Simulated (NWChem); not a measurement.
```tsv
	SMILES	formula	geometry optimised at
A	CC1(F)CC1	C4H7F	B3LYP/6-31G* (spherical d)
B	BOC(C)=O	C2H5BO2	PBE0/def2-SVP
C	OB(O)C=C	C2H5BO2	PBE0/def2-SVP
D	N#CCCO	C3H5NO	B3LYP/6-31G* (spherical d)
```

Question: Rank by dipole moment, lowest first, as NWChem gives it at B3LYP/def2-TZVP. Flexible species stand in one conformer each, which need not be the lowest.

Answer: C (1.29 D), A (1.77 D), B (2.31 D), D (3.54 D)
